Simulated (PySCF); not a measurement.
Species: Cu(NCMe)(SeMe), C₃H₆CuNSe (singlet state).
Cartesian coordinates in Å at the PBE0-D3(BJ)/def2-SVP level; atoms count from 1:
```
atom  x, y, z in Å
Cu1    0.2814   -0.6353   -0.9045
N2     0.2797   -0.6504    0.9665
C3     0.2820   -0.6739    2.1220
C4     0.2827   -0.7039    3.5687
H5     0.5205   -1.7183    3.9205
H6    -0.7085   -0.4187    3.9504
H7     1.0334   -0.0024    3.9606
Se8    0.3095   -0.6852   -3.1555
C9    -0.4352    1.0978   -3.5249
H10   -1.4447    1.2065   -3.1059
H11   -0.4976    1.2086   -4.6166
H12    0.2123    1.8924   -3.1304
```

Level of theory: TDDFT B3LYP/def2-SVPD, vertical, gas phase, core orbitals frozen in the response in PySCF. Relativistic effects, spin–orbit coupling among them, are left out although an element past zinc is present.

Transition dipole moments from the ground state, in atomic units and in the frame of the coordinates above (overall signs are arbitrary), for the states with f of 0.002 or more among the lowest 8:

```json
{"state": "S2", "E (hartree)": "0.1117", "μx": "0.026", "μy": "-0.065", "μz": "1.118"}
{"state": "S3", "E (hartree)": "0.1244", "μx": "-0.247", "μy": "-0.104", "μz": "-0.011"}
{"state": "S4", "E (hartree)": "0.1383", "μx": "-0.112", "μy": "0.264", "μz": "0.185"}
{"state": "S5", "E (hartree)": "0.1405", "μx": "-0.209", "μy": "-0.087", "μz": "0.003"}
{"state": "S6", "E (hartree)": "0.1487", "μx": "-0.324", "μy": "-0.139", "μz": "-0.001"}
{"state": "S7", "E (hartree)": "0.1564", "μx": "-0.503", "μy": "-0.209", "μz": "-0.002"}
{"state": "S8", "E (hartree)": "0.1632", "μx": "-0.012", "μy": "0.036", "μz": "0.418"}
```

Q: What oscillator strength does each state have?

A: f = (2/3) ΔE |μ|² with ΔE in hartree (27.2114 eV).

```csv
state,|μ|² (au),|μ| (D),f
S2,1.255,2.85,0.093
S3,0.072,0.68,0.006
S4,0.117,0.87,0.011
S5,0.051,0.58,0.005
S6,0.124,0.89,0.012
S7,0.297,1.39,0.031
S8,0.177,1.07,0.019
```

Q: What angle do the transition dipoles of S4 and S6 make?

A: |cos θ| = |μa·μb| / (|μa| |μb|) = 0.00, so θ ≈ 90° (taken between 0 and 90°, since the signs are arbitrary).

Q: How is the summed strength of these states shared among x, y and z?

A: (2/3) Σ ΔE μα² gives 0.047 for x, 0.015 for y and 0.115 for z, 0.177 in all.

Q: What peak molar absorption coefficient would the strongest computed level give as a lone Gaussian band 0.3 eV wide at half height?

A: ε(max) = 2.175×10⁸ f / FWHM, with the width in cm⁻¹. S2: 2.175×10⁸ × 0.0935 / 2420 ≈ 8400 L mol⁻¹ cm⁻¹.

The run took 56 s wall (with the writing of density and orbital grids) on Intel Xeon Platinum 8375C at 2.90 GHz, one thread, shared host with 128 logical CPUs at a one-minute load of 61, and the process peaked at 0.94 GiB of memory.
